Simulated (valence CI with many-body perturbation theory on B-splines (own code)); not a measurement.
**Valence orbitals of Lv⁴⁵⁺**

Method: configuration interaction combined with many-body perturbation theory (CI+MBPT): three valence electrons over a frozen Dirac-Fock core [Xe] 4f14, a basis of 7 s, 7 p, 8 d, 6 f, 4 g, 1 h functions for each j, with the one-electron correlation potential Σ1 (screened to all orders), the two-electron term Σ2, the three-electron term Σ3, Breit, model QED; selected single and double excitations, second order for the rest, scaled by the run's own slope (own B-spline code, finite nucleus).

The last digits are not significant, and no measured levels were compared; by estimate large intervals hold to a few tenths of a per cent, small ones and those within an open d or f shell to about a per cent. Excitations out of the core, of the other parity, are not computed and may begin above about 144 eV (a cautious bound); beyond it only levels of the ground parity were kept, without lifetimes. The start configuration was taken from a lighter ion of the sequence.

These are the spectroscopic orbitals of the CI (the correlating ones are not listed), shaped by the core and the other valence electrons. h is the expectation value of the core's Dirac-Fock operator, without the valence repulsion; Σ1 is computed up to l = 3 at one energy for each symmetry, that of its lowest orbital but kept below the first core excitation, so for empty shells it is not the orbital's own correlation shift; Breit and QED include the response of the core.

| Orbital | h (hartree) | Σ1 (cm⁻¹) | Breit (cm⁻¹) | QED (cm⁻¹) | ⟨r⟩ (bohr) |
| --- | --- | --- | --- | --- | --- |
| 6s1/2 | -55.34 | -17454 | 12798 | 8634 | 0.6703 |
| 7s1/2 | -36.999 | -7159 | 6854 | 4690 | 0.9999 |
| 8s1/2 | -26.544 | -3839 | 4053 | 2837 | 1.394 |
| 6p1/2 | -53.043 | -18415 | 19199 | 1964 | 0.6816 |
| 7p1/2 | -35.717 | -7760 | 10541 | 1096 | 1.017 |
| 8p1/2 | -25.751 | -4190 | 6170 | 671 | 1.418 |
| 6p3/2 | -47.433 | -11486 | 7197 | 2038 | 0.7667 |
| 7p3/2 | -32.6 | -5461 | 4141 | 1184 | 1.117 |
| 8p3/2 | -23.83 | -3122 | 3137 | 742 | 1.535 |
| 5d3/2 | -69.526 | -23124 | 14073 | -1154 | 0.4769 |
| 6d3/2 | -43.888 | -11677 | 6698 | -398 | 0.7858 |
| 7d3/2 | -30.553 | -5976 | 3852 | -215 | 1.153 |
| 5d5/2 | -67.594 | -20495 | 8774 | -338 | 0.4928 |
| 6d5/2 | -42.931 | -11598 | 4362 | -39.2 | 0.8047 |
| 7d5/2 | -30.003 | -5975 | 2613 | -12.3 | 1.175 |
| 5f5/2 | -58.985 | -41184 | 4331 | -1370 | 0.5002 |
| 6f5/2 | -38.732 | -12631 | 2365 | -590 | 0.8313 |
| 5f7/2 | -58.447 | -34411 | 1684 | -962 | 0.5066 |
| 6f7/2 | -38.447 | -11990 | 1023 | -398 | 0.8385 |
| 5g7/2 | -50.145 |  | -6.2 | -798 | 0.4991 |
| 5g9/2 | -50.039 |  | -1337 | -672 | 0.5016 |

Among the shells of the start configuration 5d3, Σ1 is largest in size for 5d3/2, where it is 0.15 % of h.

Lowest root of each symmetry, sizes in configuration state functions:

| J | Parity | Roots | Reference | Variational | Second order | Change by selected CI (cm⁻¹) | Change by second order (cm⁻¹) |
| --- | --- | --- | --- | --- | --- | --- | --- |
| 1/2 | even | 3 | 49 | 2590 | 7340 | -1950 | -1 |
| 3/2 | even | 6 | 87 | 4547 | 10254 | -2258 | -1 |
| 5/2 | even | 6 | 104 | 5538 | 13041 | -1504 | -1 |
| 7/2 | even | 3 | 97 | 4409 | 11357 | -1888 | -2 |
| 9/2 | even | 3 | 82 | 3876 | 10732 | -1864 | -1 |
| 11/2 | even | 1 | 54 | 2469 | 9483 | -1838 | -2 |
| 1/2 | odd | 2 | 80 | 3059 | 2553 | -1523 | -1 |
| 3/2 | odd | 3 | 145 | 5460 | 7004 | -2282 | -1 |
| 5/2 | odd | 4 | 176 | 6133 | 9720 | -2886 | -1 |
| 7/2 | odd | 3 | 177 | 5778 | 10920 | -1176 | -2 |
| 9/2 | odd | 3 | 152 | 5462 | 9821 | -1345 | -1 |
| 11/2 | odd | 2 | 114 | 4620 | 7360 | -1564 | -2 |

The calculation behind this took 43 s of wall time on one thread of Intel Xeon at 2.3 GHz. The host was shared with other jobs.
